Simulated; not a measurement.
**A correction line for PBE-D4/def2-TZVPP: atomisation enthalpy at 298 K**

The atomisation enthalpy at 298 K in kJ/mol of 7 molecular compounds of Si: x at PBE-D4/def2-TZVPP, y from tabulated heats of molecules and atoms (CRC Handbook of Chemistry and Physics, NIST-JANAF tables). Shapes, held fixed at every level: PBE0-D4/def2-TZVP. Computed values hold a harmonic thermal term (PBE0-D4/def2-TZVP) and the atoms' spin-orbit lowering. Programs: an electronic-structure code.

```
                          molecule  x (kJ/mol)  y (kJ/mol)
     SiHBr3 (SMILES Br[SiH](Br)Br)        1324        1205
          SiBr4 (tetrabromosilane)        1344        1313
     SiCl4 (silicon tetrachloride)        1624        1598
      SiF4 (silicon tetrafluoride)        2372        2382
Si(CH3)Cl3 (methyltrichlorosilane)        2790           ?
 Si(CH3)F3 (methyltrifluorosilane)        3352        3292
   Si(SiF3)F3 (hexafluorodisilane)        3748        3760
```

Question: Fit y = c + s·x to the known rows and predict y for Si(CH3)Cl3.

Answer: 
1. Means of the 6 rows: x = 2294.00, y = 2258.3.
2. Σ(Δx)² = 5531864, Σ(Δx·Δy) = 5648912, so the slope is 5648912/5531864 = 1.0212.
3. Intercept: 2258.3 − (1.0212) × 2294.00 = -84.3. The largest residual of the fit is 63.
4. Si(CH3)Cl3: -84.3 + 1.0212 × 2790 = 2765 kJ/mol.

The tabulated heats give 2714 kJ/mol, so the prediction is off by +51 kJ/mol, within the largest residual. Uncorrected, PBE-D4/def2-TZVPP misses Si(CH3)Cl3 by +76 kJ/mol, and the other rows by 43 on average. With references in doubt, neither the misses nor the line can be laid on the level alone. Left out in turn, the other rows are missed by 55 kJ/mol on average, worse than no correction. The heats of SiBr4 (tetrabromosilane), Si(SiF3)F3 (hexafluorodisilane) come from older tables and can be uncertain by 10 kJ/mol or more. The tabulated values of SiHBr3, Si(CH3)Cl3, Si(CH3)F3 are in doubt (older tables, estimates, or at odds with other calculations) and kept here. Relativity is left out for Br.

Wall time of the runs with 5 to 8 atoms in the input: PBE-D4/def2-TZVPP single point (7 runs), 0.85 to 5.5 s each on 2 to 4 threads; PBE0-D4/def2-TZVP vibrational analysis (7 runs), 24 to 97 s each on 2 to 4 threads, plus one NVIDIA H100 GPU for 2 of the runs. They ran on 2 to 4 threads of various AMD EPYC, Arm Neoverse and Intel Xeon processors (where recorded), plus one NVIDIA H100 GPU for 2 of the runs. Each time covers all that its run computed. Some hosts and some GPUs were shared, so the times are rough. The program was a development build.
